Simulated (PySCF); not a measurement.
## Badger's rule along the sixth-period p block: bonds to Sn

CCSD(T) in PySCF with def2-SVP on every atom (core potentials on Sn, Tl, Pb, Bi, At), for the lowest determinant that a PBE0 search found; no spin–orbit coupling. Badger's rule says that Re = d + c·k^(−1/3) for bonds between atoms of fixed rows.

| molecule | state (unpaired electrons) | Re (Å) | k (mdyn/Å) |
| --- | --- | --- | --- |
| SnBi | doublet (π ↑) | 2.768 | 1.41 |
| SnAt | doublet (π ↑) | 2.852 | ? |
| SnPb | triplet (π ↑↑) | 2.865 | ? |
| TlSn | quartet (σ ↑, π ↑↑) | 2.936 | 0.697 |

Fix c and d from SnBi and TlSn.

c = (2.936 − 2.768)/(0.697^(−1/3) − 1.41^(−1/3)) = 0.712, d = 2.768 − c·1.41^(−1/3) = 2.133 Å.

Predict k of the others and set the computed values beside them.



| molecule | k by the rule | k computed | difference (%) |
| --- | --- | --- | --- |
| SnAt | 0.971 | 1.25 | -23 |
| SnPb | 0.920 | 1.16 | -20 |

The rule misses by 22 % on average; it knows nothing of spin state or of how ionic a bond is, and both change along this series.

Correlated steps freeze 8 core orbitals. Spin–orbit coupling is left out, which matters for elements this heavy, above all for dissociation energies. States were picked by a PBE0 search and need not be the measured ground states.
